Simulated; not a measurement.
One change: `CBC` becomes `CB(C)[SiH2]F`.

PBE0-D4/def2-TZVP geometries, multiplicity 1. Each molecule was computed in one conformer, which needn't be the lowest.

| property | `CBC` |
| --- | --- |
| ideal-gas entropy at 298 K and 1 bar (rigid rotor, harmonic PBE0-D4/def2-TZVP) / J/(mol·K) | 286 |
| HOMO energy (B3LYP/def2-TZVPP) / eV | -8.47 |
| size of the dipole moment (B3LYP/def2-TZVPP) / D | 0.42 |
| HOMO–LUMO gap (PBE/def2-TZVPP) / eV | 5.62 |
| HOMO energy (ωB97M-V/def2-TZVPP) / eV | -10.97 |
| LUMO energy (PBE/def2-TZVPP) / eV | -1.62 |

What does the change do to each property? (Estimate.)

The calculation gave: 
| property | `CB(C)[SiH2]F` | shift |
| --- | --- | --- |
| ideal-gas entropy at 298 K and 1 bar (rigid rotor, harmonic PBE0-D4/def2-TZVP) / J/(mol·K) | 371 | 85 |
| HOMO energy (B3LYP/def2-TZVPP) / eV | -7.49 | 0.98 |
| size of the dipole moment (B3LYP/def2-TZVPP) / D | 2.18 | 1.76 |
| HOMO–LUMO gap (PBE/def2-TZVPP) / eV | 3.96 | -1.66 |
| HOMO energy (ωB97M-V/def2-TZVPP) / eV | -9.82 | 1.15 |
| LUMO energy (PBE/def2-TZVPP) / eV | -2.45 | -0.83 |

With PBE0 the HOMO rises by 0.98 eV and the LUMO falls by 0.92 eV, so the gap narrows by about 1.90 eV. PBE moves the HOMO by 0.83 eV and ωB97M-V by 1.15 eV. The zero-point energy changes by 31.1 kJ/mol with +9 modes. Dipoles are sizes alone; their direction can turn. Modes under 60 cm⁻¹, often nearly free rotors, make the harmonic entropy too high.

B3LYP here is the variant with VWN-RPA as its local correlation; programs differ in this.

Wall-clock times of runs on species here (10 to 13 atoms): PBE0-D4/def2-TZVPP single point (2 runs), 2.5 to 3 s each; B97M-V/def2-TZVPP single point (2 runs), 6 to 8 s each; PBE0-D4/def2-TZVP relaxation (2 runs), 30 to 31 s each; PBE0-D4/def2-TZVP vibrational analysis (2 runs), 88 s to 2.1 min each. They ran on 2 to 4 threads of Intel Xeon Platinum 8488C (where recorded). Some hosts were shared, so the times are rough. The program was a development build.
